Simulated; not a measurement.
Consider the ligand exchange at a B–N bond: `NB1BC1` + HI → `IB1BC1` + NH₃.

Calculated with an electronic-structure code (gas phase, PBE0-D4/def2-TZVP geometries, no zero-point term in ΔE). CCSD(T)/CBS is the MP2 limit (def2-TZVPP, def2-QZVPP) plus CCSD(T) − MP2 in def2-TZVPP, frozen cores. This one scheme is used for every species. Functionals use def2-TZVPP. Elements past krypton have def2 core potentials. For I outer-core shells are correlated without core-valence functions, which leaves a few kJ/mol of doubt a bond. One conformer a species, not always the lowest. Close contacts that the SMILES don't draw, and that count in the energies: H···B 1.43 Å in `IB1BC1`.

Task: Is it downhill or uphill in electronic energy at CCSD(T)/CBS, and by how much? (Best estimate.)

Result: Computed: Uphill: ΔE = +7.2 kcal/mol.

Task: What do these levels give: B97M-V, PBE0-D4, CAM-B3LYP-D4, CAM-B3LYP, HF/def2-TZVPP, CCSD/CBS(def2)? (An estimate is asked.)

Result: Computed: B97M-V 10.3, PBE0-D4 8.9, CAM-B3LYP-D4 12.8, CAM-B3LYP 13.3, HF/def2-TZVPP 14.1, CCSD/CBS(def2) 8.3 kcal/mol.

Largest T1 diagnostic among the species: 0.013.

At CCSD(T), def2-SVP lies +6.0 kcal/mol from the extrapolated value and def2-TZVPP +1.2 kcal/mol. In def2-TZVPP, CCSD(T) changes the Hartree–Fock value by −5.7 kcal/mol (the triples alone add −1.2 kcal/mol) and MP2 changes it by −9.5 kcal/mol.

Wall-clock times of runs on species here (2 to 9 atoms): PBE0-D4/def2-TZVPP single point (4 runs), 0.35 to 2.7 s each; PBE0-D4/def2-TZVP vibrational analysis (4 runs), 3.6 to 94 s each. They ran on 2 threads of various AMD EPYC and Arm Neoverse processors (where recorded). Some hosts were shared, so the times are rough. The program was a development build.
